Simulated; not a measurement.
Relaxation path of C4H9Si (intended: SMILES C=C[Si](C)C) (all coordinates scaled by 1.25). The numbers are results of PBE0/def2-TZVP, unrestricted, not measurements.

```xyz
14

C      2.9408    -0.7836    -0.1615
C      1.8828     0.5151    -0.1292
Si    -0.3900     0.3990    -0.5541
C     -1.6926     2.0451     0.5678
C     -1.3699    -1.7661    -0.4752
H      2.5096    -2.0487    -0.3075
H      4.2725    -0.6296    -0.0072
H      2.4148     1.7534     0.0136
H     -2.7829     2.4098    -0.1536
H     -2.1256     1.5793     1.7730
H     -0.9579     3.1654     0.7974
H     -1.2136    -2.3175     0.7584
H     -0.7876    -2.5969    -1.3751
H     -2.7004    -1.7247    -0.7466
```
Charge 0, spin multiplicity 2.

Energy above the end point at the optimiser's evaluations (trial steps that it rejected included):

(evaluation, kcal/mol): (1, 287.58); (2, 139.51); (4, 39.46); (5, 12.52); (7, 1.45); (8, 1.82); (10, 0.14); (11, 0.05); (13, 0.00); (14, 0.00); (16, 0.00); (17, 0.00)

Distances along the way (Å):

```json
[
 {"evaluation": "1", "Si3–C4": "2.38", "Si3–C5": "2.38", "C2–Si3": "2.32"},
 {"evaluation": "4", "Si3–C4": "2.18", "Si3–C5": "2.11", "C2–Si3": "2.16"},
 {"evaluation": "7", "Si3–C4": "1.86", "Si3–C5": "1.86", "C2–Si3": "1.84"},
 {"evaluation": "10", "Si3–C4": "1.88", "Si3–C5": "1.88", "C2–Si3": "1.84"},
 {"evaluation": "13", "Si3–C4": "1.88", "Si3–C5": "1.88", "C2–Si3": "1.85"},
 {"evaluation": "17", "Si3–C4": "1.88", "Si3–C5": "1.88", "C2–Si3": "1.85"}
]
```

Outcome: the intended bonds are there; minimum (C1). <S²> = 0.76.
